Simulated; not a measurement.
The same substitution along the group B, Ga, In.

Program: an electronic-structure code. Geometries: PBE0-D4/def2-TZVP. ΔE: electronic, gas phase. CCSD(T)/CBS is the MP2 limit (def2-TZVPP, def2-QZVPP) plus CCSD(T) − MP2 in def2-TZVPP, frozen cores. This one scheme is used for every species. Functionals use def2-TZVPP. Elements past krypton have def2 core potentials. For Ga, In outer-core shells are correlated without core-valence functions, which leaves a few kJ/mol of doubt a bond. Scalar relativity is left out up to krypton. One conformer a species, not always the lowest. Close contacts that the SMILES don't draw, and that count in the energies: Ga···O 2.21 Å in `OC[CH2][GaH2]`; In···O 2.48 Å in `OC[CH2][InH2]`.

| reaction | revPBE-D4 (kJ/mol) | CCSD/CBS(def2) (kJ/mol) | RPA@PBE/def2-TZVPP (kJ/mol) | B97M-V (kJ/mol) |
| --- | --- | --- | --- | --- |
| `BCCO` + `N[SiH3]` → `OCCN[SiH3]` + BH₃ | 72 | 75 | 64 | 82 |
| `OC[CH2][GaH2]` + `N[SiH3]` → `OCCN[SiH3]` + `[GaH3]` | 72 | 86 | 82 | 75 |
| `OC[CH2][InH2]` + `N[SiH3]` → `OCCN[SiH3]` + `[InH3]` | 56 | 74 | 66 | 57 |

(1) Give the CCSD(T)/CBS values in the same order. (Estimate.)

Largest T1 diagnostic: 0.014, for `[InH3]`.

## Answers

(1) The program gave: 74, 89, 78 kJ/mol.

Wall-clock times of runs on species here (4 to 14 atoms): revPBE-D4/def2-TZVPP single point (8 runs), 0.5 to 2.7 s each; PBE0-D4/def2-TZVP vibrational analysis (8 runs), 3.5 s to 3.7 min each. They ran on 2 to 4 threads of various Arm Neoverse and Intel Xeon processors (where recorded). Some hosts were shared, so the times are rough. The program was a development build.
